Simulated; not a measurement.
Reactions of C3H7GaS (`CC=[CH][GaH][SH]`).

Computed with an electronic-structure code on PBE0-D4/def2-TZVP structures; ΔE is electronic, products minus reactants. CBS: MP2 limit from def2 TZ/QZ plus the TZ coupled-cluster correction, frozen cores. This one scheme is used for every species, atoms too. Double bonds are as drawn, so ΔE can hold a change between cis and trans. DFT in def2-TZVPP. B3LYP here is the variant with VWN-RPA as its local correlation; programs differ in this. No spin–orbit coupling; open shells (•) take unrestricted orbitals. Spin–orbit coupling would lower the free atoms: a little for C, S; clearly for Ga. Bonds to Ga are less sure, by a few kJ/mol each and by 10 to 20 or more in all where they break to atoms, as the def2 sets lack core-valence functions. Scalar relativity is left out up to krypton. One conformer a species, not always the lowest.

```tsv
reaction	CCSD(T)/CBS(def2) (eV)
`C/C=[CH]\[GaH][SH]` + `O[SiH3]` → `[SiH3][O][GaH][SH]` + `C=CC`	-0.85
`C/C=[CH]\[GaH][SH]` + HCl → `[SH][GaH][Cl]` + `C=CC`	-1.27
`C/C=[CH]\[GaH][SH]` + CH₃OH → `C[O][GaH][SH]` + `C=CC`	-0.64
`C/C=[CH]\[GaH][SH]` + H₂ → `C=CC` + `[SH][GaH2]`	?
`C/C=[CH]\[GaH][SH]` → 3 C• + Ga• + 7 H• + S•	45.12
`C/C=[CH]\[GaH][SH]` + H₂O → `[OH][GaH][SH]` + `C=CC`	-0.63
`C/C=[CH]\[GaH][SH]` + H–F → `[F][GaH][SH]` + `C=CC`	?
`C/C=[CH]\[GaH][SH]` + NH₃ → `C/C=C/N` + `[SH][GaH2]`	0.56
```

Task: Fill in the missing values. (An estimate is asked.)

Result: The calculation gave: `C/C=[CH]\[GaH][SH]` + H₂ → `C=CC` + `[SH][GaH2]`: -0.20 eV; `C/C=[CH]\[GaH][SH]` + H–F → `[F][GaH][SH]` + `C=CC`: -0.91 eV.

Largest T1 diagnostic: 0.014, for `C[O][GaH][SH]`.

Wall-clock times of runs on species here (2 to 12 atoms): PBE0-D4/def2-TZVPP single point (16 runs), 0.05 to 9 s each on 2 to 4 threads; PBE0-D4/def2-TZVP vibrational analysis (15 runs), 0.15 s to 2.4 min each on 2 to 4 threads, plus one NVIDIA H100 GPU for one of the runs. They ran on various AMD EPYC, Arm Neoverse and Intel Xeon processors (where recorded). Some hosts and some GPUs were shared, so the times are rough. The program was a development build.
